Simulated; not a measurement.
Reactions of C2H8Ge, SMILES `C[CH2][GeH3]`.

Computed with an electronic-structure code on PBE0-D4/def2-TZVP structures; ΔE is electronic, products minus reactants. CCSD(T)/CBS adds triple-zeta CCSD(T) − MP2 to the extrapolated MP2 energy (def2 sets, frozen cores). This one scheme is used for every species. Functionals use def2-TZVPP. def2 core potentials past Kr. For Ge, Se, Sn outer-core shells are correlated without core-valence functions, which leaves a few kJ/mol of doubt a bond. Scalar relativity is left out up to krypton. One conformer a species, not always the lowest.

| reaction | PBE-D4 (kcal/mol) | CCSD(T)/CBS(def2) (kcal/mol) |
| --- | --- | --- |
| `C[CH2][GeH3]` + `BS` → `BS[CH2][GeH3]` + CH₄ | -3.0 | -2.0 |
| `C[CH2][GeH3]` + `C=CC(C)C` → `C[CH](C)[GeH3]` + `C=CCC` | 0.9 | 1.1 |
| `C[CH2][GeH3]` + `O=C[SeH]` → `O=C[Se][GeH3]` + `CC` | -20.9 | -20.6 |
| `C[CH2][GeH3]` + `C[SiH2]F` → `C[SiH](F)[GeH3]` + `CC` | -9.8 | -6.4 |
| `C[CH2][GeH3]` + `[SH][SnH3]` → `CC[S][SnH3]` + GeH₄ | 6.3 | 7.6 |
| `C[CH2][GeH3]` + `OB(F)F` → `CCOB(F)F` + GeH₄ | 13.3 | 14.9 |
| `C[CH2][GeH3]` + `Cl[SiH2]Cl` → `C[SiH](Cl)Cl` + `[CH3][GeH3]` | -16.1 | -15.6 |
| `C[CH2][GeH3]` + `N[SiH2][SnH3]` → `[CH3][SnH2][SiH2]N` + `[CH3][GeH3]` | -7.5 | -8.2 |
| `C[CH2][GeH3]` + `S[SiH2]Cl` → `Cl[SiH2][S][GeH3]` + `CC` | -16.4 | -15.8 |
| `C[CH2][GeH3]` + `[SiH3][SeH]` → `[SiH3][Se][GeH3]` + `CC` | -20.2 | -19.4 |

Largest T1 diagnostic: 0.015, for `BS`.

Wall-clock times of runs on species here (5 to 15 atoms): PBE-D4/def2-TZVPP single point (26 runs), 0.3 to 7 s each; PBE0-D4/def2-TZVP vibrational analysis (21 runs), 1.7 s to 12 min each. They ran on 2 to 4 threads of various AMD EPYC, Arm Neoverse and Intel Xeon processors (where recorded). Some hosts were shared with other jobs. The program was a development build.
